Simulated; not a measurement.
A set of 12 reactions (group exchange), with CCSD(T)/CBS values in kJ/mol:

```
                                                         reaction      ΔE
                                    `CNCCN` + CH₄ → `CCCNC` + NH₃   -22.5
  `BC(F)[SiH2][SiH3]` + `CC(=N)N` → `BCC(=N)N` + `FC[SiH2][SiH3]`    14.0
   `C[Se][Se][SiH3]` + `C[SiH3]` → `[SiH3]C[Se][SiH3]` + `C[SeH]`    70.1
                      `C[SiH2]C(O)O` + BH₃ → `BC(O)[SiH2]C` + H₂O   -83.3
`CCC[TeH]` + `[NH2][AlH][SiH3]` → `[NH2][AlH][SiH2][TeH]` + `CCC`  -102.7
  `[CH3][AlH][CH2][SiH2]F` + BH₃ → `B[SiH2][CH2][AlH][CH3]` + H–F   158.6
            `C[Si](F)(F)[SiH3]` + BH₃ → `B[Si](C)(F)[SiH3]` + H–F   169.8
                                `CNC(N)O` + CH₄ → `CNC(C)N` + H₂O    -3.7
            `FCO[SiH2][SiH3]` + `C=C` → `C=C[SiH2][SiH3]` + `OCF`    74.5
            `CC[SiH](F)[AlH2]` + `CF` → `FC[SiH](F)[AlH2]` + `CC`    16.5
      `[F][Al]1[CH]=[CH]1` + GeH₄ → `[GeH3][Al]1[CH]=[CH]1` + H–F   123.9
     `C[CH2][Al]([OH])[F]` + SiH₄ → `C[CH2][Al]([F])[SiH3]` + H₂O   136.7
```

Gas-phase electronic energies from the program, PBE0-D4/def2-TZVP geometries. CCSD(T)/CBS adds triple-zeta CCSD(T) − MP2 to the extrapolated MP2 energy (def2 sets, frozen cores). This one scheme is used for every species. Functionals use def2-TZVPP. B3LYP here is the variant with VWN-RPA as its local correlation; programs differ in this. def2 core potentials past Kr. For Ge, Se, Te outer-core shells are correlated without core-valence functions, which leaves a few kJ/mol of doubt a bond. Scalar relativity is left out up to krypton. Each species was taken in one conformer, which may not be the lowest.

(1) Give the mean, mean absolute and largest difference (level minus CCSD(T)/CBS, kJ/mol) for: r2SCAN-D4, PBE0-D4, B3LYP-D4, ωB97X-V, ωB97M-V, B2PLYP, PBE0, MP2/def2-TZVPP, SCS-MP2/def2-TZVPP, CCSD/def2-TZVPP, CCSD(T)/def2-TZVPP, MP2/def2-QZVPP, SCS-MP2/def2-QZVPP, HF/CBS(def2). (Best estimate.)

The largest T1 diagnostic in the set is 0.014, for `[F][Al]1[CH]=[CH]1` (customary mark 0.02).

CCSD(T)/CBS is a level of theory with its own doubt, and the functionals carry their triple-zeta basis error, so these figures describe this set and don't rank the functionals.

## Answers

(1) The calculation gave: 
```tsv
level	mean	mean absolute	largest
r2SCAN-D4	1.8	4.5	13.8
PBE0-D4	-4.8	8.5	-15.0
B3LYP-D4	3.6	4.4	11.2
ωB97X-V	3.5	4.3	11.9
ωB97M-V	3.5	4.4	9.9
B2PLYP	6.1	6.8	15.5
PBE0	-3.1	7.5	-11.8
MP2/def2-TZVPP	2.3	3.2	12.4
SCS-MP2/def2-TZVPP	5.8	7.1	15.2
CCSD/def2-TZVPP	2.9	4.5	9.3
CCSD(T)/def2-TZVPP	1.4	2.5	6.0
MP2/def2-QZVPP	1.7	3.7	10.8
SCS-MP2/def2-QZVPP	5.1	6.0	15.7
HF/CBS(def2)	15.4	19.1	48.8
```

Wall-clock times of runs on species here (2 to 16 atoms): PBE0-D4/def2-TZVPP single point (41 runs), 0.15 to 5.5 s each; B3LYP-D4/def2-TZVPP single point (41 runs), 0.25 to 9 s each; wB97X-V/def2-TZVPP single point (41 runs), 0.4 to 14 s each; wB97M-V/def2-TZVPP single point (41 runs), 0.55 to 20 s each; MP2/def2-QZVPP single point (30 runs), 4.3 to 58 s each; CCSD(T)/def2-TZVPP single point (41 runs), 0.25 s to 20 min each. They ran on 2 to 4 threads of various AMD EPYC, Arm Neoverse and Intel Xeon processors (where recorded). Some hosts were shared with other jobs. The program was a development build.
